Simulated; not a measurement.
Reactions of C2H8Al2Si, SMILES `[SiH3][AlH][Al]1[CH2][CH2]1`.

Isolated molecules relaxed with PBE0-D4/def2-TZVP; ΔE leaves out vibrations. CCSD(T)/CBS adds triple-zeta CCSD(T) − MP2 to the extrapolated MP2 energy (def2 sets, frozen cores). This one scheme is used for every species, atoms too. Functionals use def2-TZVPP. Open shells (•) are unrestricted, without spin–orbit coupling. Spin–orbit coupling would lower the free atoms: a little for Al, C, Si. Elements past krypton have def2 core potentials. For Br, I outer-core shells are correlated without core-valence functions, so the limit isn't a true one: a few kJ/mol of doubt a bond, and 10 to 20 or more in all where bonds break to atoms. Scalar relativity is left out up to krypton. Each species was taken in one conformer, which may not be the lowest. Close contacts that the SMILES don't draw, and that count in the energies: H···Al 2.01 Å in `[AlH2][S][AlH][SiH3]`.

```tsv
reaction	ωB97M-V (kJ/mol)	ωB97X-V (kJ/mol)	CCSD(T)/CBS(def2) (kJ/mol)
`[SiH3][AlH][Al]1[CH2][CH2]1` + CH₄ → `[CH3][AlH][SiH3]` + `[CH2]1[CH2][AlH]1`	29	36	45
`[SiH3][AlH][Al]1[CH2][CH2]1` + NH₃ → `[NH2][Al]1[CH2][CH2]1` + `[AlH2][SiH3]`	-58	-53	-44
`[SiH3][AlH][Al]1[CH2][CH2]1` + H₂ → `[AlH2][SiH3]` + `[CH2]1[CH2][AlH]1`	6	9	22
`[SiH3][AlH][Al]1[CH2][CH2]1` + NH₃ → `[NH2][AlH][SiH3]` + `[CH2]1[CH2][AlH]1`	-78	-72	-63
`[SiH3][AlH][Al]1[CH2][CH2]1` + HBr → `[Br][Al]1[CH2][CH2]1` + `[AlH2][SiH3]`	-129	-124	-118
`[SiH3][AlH][Al]1[CH2][CH2]1` + `[AlH2][SH]` → `[AlH2][S][AlH][SiH3]` + `[CH2]1[CH2][AlH]1`	-110	-99	-96
`[SiH3][AlH][Al]1[CH2][CH2]1` + `O[SiH3]` → `[SiH3][O][AlH][SiH3]` + `[CH2]1[CH2][AlH]1`	-140	-135	-128
`[SiH3][AlH][Al]1[CH2][CH2]1` + HI → `[I][Al]1[CH2][CH2]1` + `[AlH2][SiH3]`	-121	-117	-116
`[SiH3][AlH][Al]1[CH2][CH2]1` + `C=N` → `N=[CH][Al]1[CH2][CH2]1` + `[AlH2][SiH3]`	41	47	55
`[SiH3][AlH][Al]1[CH2][CH2]1` → 2 Al• + 2 C• + 8 H• + Si•	4048	4075	4055
```

Largest T1 diagnostic: 0.018, for Al•.

Wall times of runs on species here (2 to 13 atoms): PBE0-D4/def2-TZVPP single point (19 runs), 0.05 to 8.5 s each; B97M-V/def2-TZVPP single point (18 runs), 0.15 to 20 s each; wB97X-V/def2-TZVPP single point (19 runs), 0.15 to 20 s each; PBE0-D4/def2-TZVP relaxation (19 runs), 0.15 s to 2.3 min each; CCSD(T)/def2-TZVPP single point (19 runs), 0.1 s to 10 min each; PBE0-D4/def2-TZVP vibrational analysis (18 runs), 0.15 s to 4.4 min each. They ran on 2 to 4 threads of various AMD EPYC, Arm Neoverse and Intel Xeon processors (where recorded). Some hosts were shared, and the program was a development build.
